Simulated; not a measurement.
Reactions of C4H8O (`C=COCC`).

Gas-phase electronic energies from the program, PBE0-D4/def2-TZVP geometries. CBS: MP2 limit from def2 TZ/QZ plus the TZ coupled-cluster correction, frozen cores. This one scheme is used for every species, atoms too. DFT in def2-TZVPP. Open shells (•) are unrestricted, without spin–orbit coupling. Spin–orbit coupling would lower the free atoms: a little for C, O. def2 core potentials past Kr. For Ge, Nb outer-core shells are correlated without core-valence functions, so the limit isn't a true one: a few kJ/mol of doubt a bond, and 10 to 20 or more in all where bonds break to atoms. Scalar relativity is left out up to krypton. Each species was taken in one conformer, which may not be the lowest.

```json
{"reaction": "`C=COCC` + H₂O → `C=COCO` + CH₄", "CCSD/CBS(def2) (kcal/mol)": "7.0", "B2PLYP (kcal/mol)": "4.7", "CCSD(T)/CBS(def2) (kcal/mol)": "7.0"}
{"reaction": "`C=COCC` + `[SiH3]N[SiH2]Cl` → `C=CN([SiH3])[SiH2]Cl` + ethanol", "CCSD/CBS(def2) (kcal/mol)": "4.4", "B2PLYP (kcal/mol)": "5.8", "CCSD(T)/CBS(def2) (kcal/mol)": "3.9"}
{"reaction": "`C=COCC` → `C=CCCO`", "CCSD/CBS(def2) (kcal/mol)": "-2.8", "B2PLYP (kcal/mol)": "-0.3", "CCSD(T)/CBS(def2) (kcal/mol)": "-2.7"}
{"reaction": "`C=COCC` → `CCCC=O`", "CCSD/CBS(def2) (kcal/mol)": "-15.8", "B2PLYP (kcal/mol)": "-15.4", "CCSD(T)/CBS(def2) (kcal/mol)": "-15.5"}
{"reaction": "`C=COCC` + `Cl[SiH2][NH][GeH3]` → `C=C[N]([GeH3])[SiH2]Cl` + ethanol", "CCSD/CBS(def2) (kcal/mol)": "0.3", "B2PLYP (kcal/mol)": "1.7", "CCSD(T)/CBS(def2) (kcal/mol)": "-0.2"}
{"reaction": "`C=COCC` → `[CH3]`• + `[CH2]OC=C`•", "CCSD/CBS(def2) (kcal/mol)": "94.6", "B2PLYP (kcal/mol)": "92.1", "CCSD(T)/CBS(def2) (kcal/mol)": "97.0"}
{"reaction": "`C=COCC` → 4 C• + 8 H• + O•", "CCSD/CBS(def2) (kcal/mol)": "1232.0", "B2PLYP (kcal/mol)": "1240.2", "CCSD(T)/CBS(def2) (kcal/mol)": "1249.7"}
{"reaction": "`C=COCC` + `C=C=CO` → `C=C=COC` + `C=COC`", "CCSD/CBS(def2) (kcal/mol)": "12.5", "B2PLYP (kcal/mol)": "11.4", "CCSD(T)/CBS(def2) (kcal/mol)": "12.3"}
{"reaction": "`C=COCC` → `CC1(C)CO1`", "CCSD/CBS(def2) (kcal/mol)": "1.5", "B2PLYP (kcal/mol)": "3.1", "CCSD(T)/CBS(def2) (kcal/mol)": "1.5"}
{"reaction": "`C=COCC` + `[NH]=[Nb]([OH])([OH])[F]` → `C[O][Nb](=[NH])([OH])[F]` + `C=COC`", "CCSD/CBS(def2) (kcal/mol)": "14.1", "B2PLYP (kcal/mol)": "12.5", "CCSD(T)/CBS(def2) (kcal/mol)": "13.9"}
```

Largest T1 diagnostic: 0.021, for `[NH]=[Nb]([OH])([OH])[F]`.

Wall-clock times of runs on species here (3 to 14 atoms): PBE0-D4/def2-TZVPP single point (19 runs), 0.2 to 9.5 s each on 2 to 4 threads, plus one NVIDIA H100 GPU for 2 of the runs; PBE0-D4/def2-TZVP relaxation (19 runs), 0.8 to 63 s each on 2 to 4 threads, plus one NVIDIA H100 GPU for 3 of the runs; PBE0-D4/def2-TZVP vibrational analysis (11 runs), 0.8 s to 2.7 min each on 2 to 4 threads; CCSD(T)/def2-TZVPP single point (19 runs), 0.3 s to 3.7 min each on 2 to 4 threads, plus one NVIDIA H100 GPU for 3 of the runs. They ran on various AMD EPYC, Arm Neoverse and Intel Xeon processors (where recorded). Some hosts and some GPUs were shared with other jobs. The program was a development build.
